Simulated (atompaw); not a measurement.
## Logarithmic derivatives: Pt (Z = 78), PAW (atompaw)

| Quantity | Value |
| --- | --- |
| Element | Pt |
| Generator | atompaw 4.2.0.5 |
| Type | PAW |
| Functional | PBE |
| Relativity | scalar-relativistic |
| Frozen core | [Kr] 4d10 |
| Valence charge | 32 |
| Reference configuration | 4f14 5s2 5p6 5d10 6s0 6p0 |
| Partial waves | 5s (bound); 6s (bound, empty); 5p (bound); 6p (bound, empty); 5d (bound); 5d channel at 1.75 Ry; 4f (bound); 4f channel at -1 Ry |
| Local potential | ultrasoft scheme with l = 4 at 0.5 Ry, radius 1.50 bohr |
| Core correction | smooth core density matched at 1.20 bohr |
| Augmentation charge | sinc compensation charge, radius 1.90 bohr; PAW radius 1.95 bohr; waves and projectors: bloechl |

The phase is arctan(r·u′/u) with u = r·R(r), unwrapped; energies in Ry, scanned from -9 to 5 Ry. A pole is an energy at which the radial function vanishes at the test radius. The pseudo phase is shifted by a multiple of π to meet the all-electron one at the reference energy, and phase errors are pseudo minus all-electron; the curves can meet again beyond the range given. Levels narrower than the energy grid can be missing from the lists of poles.

| channel | radius (bohr) | reference energy (Ry) | poles, all-electron | poles, pseudo | unbroken range about the reference energy with phases within 0.05 rad | phase error 1 Ry above the reference energy (rad) |
| --- | --- | --- | --- | --- | --- | --- |
| s | 1.96 | -0.36 | -7.16 | -7.16 | the whole range | -0.007 |
| p | 1.96 | -0.04 | -3.52 | -3.52 | the whole range | -0.000 |
| d | 1.96 | -0.33 | 1.21 | 1.21 | the whole range | -0.000 |
| f | 1.96 | -4.97 | -4.96 | -4.96 | below 2.2 | +0.000 |

Phases in the p channel:

```tsv
E (Ry)	all-electron	pseudo
-9.00	1.378	1.378
-8.52	1.370	1.370
-8.04	1.361	1.361
-7.56	1.350	1.350
-7.08	1.336	1.336
-6.60	1.318	1.318
-6.12	1.294	1.293
-5.64	1.255	1.255
-5.16	1.183	1.183
-4.68	0.974	0.974
-4.20	-0.553	-0.553
-3.72	-1.487	-1.487
-3.24	-1.640	-1.640
-2.76	-1.706	-1.706
-2.28	-1.749	-1.749
-1.80	-1.784	-1.784
-1.32	-1.818	-1.818
-0.84	-1.854	-1.854
-0.36	-1.895	-1.895
0.12	-1.945	-1.945
0.60	-2.011	-2.011
1.08	-2.104	-2.104
1.56	-2.243	-2.245
2.04	-2.469	-2.474
2.52	-2.843	-2.858
3.00	-3.359	-3.387
3.48	-3.817	-3.846
3.96	-4.108	-4.133
4.44	-4.283	-4.304
4.92	-4.394	-4.413
```

Time and hardware: the atompaw run behind this took 14 s on one thread (processor not recorded).
